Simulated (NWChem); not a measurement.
```
                    SMILES    formula  geometry optimised at
-  -----------------------  ---------  ---------------------
A               [SiH3]OC=C    C2H6OSi          PBE0/def2-SVP
B  [Cl][Mo](=[S])(=[S])[F]    MoS2ClF          PBE0/def2-SVP
C            F[Si]1(F)OCO1  CH2F2O2Si          PBE0/def2-SVP
D     [NH2][Al]([NH2])[Cl]   AlN2H4Cl          PBE0/def2-SVP
```

### Question
Rank by dipole moment, lowest first, as NWChem gives it at B97-2/def2-SVP; def2 core potentials past Kr. Flexible species stand in one conformer each, which need not be the lowest.

### Answer
B (0.32 D), A (1.16 D), C (1.45 D), D (2.71 D)
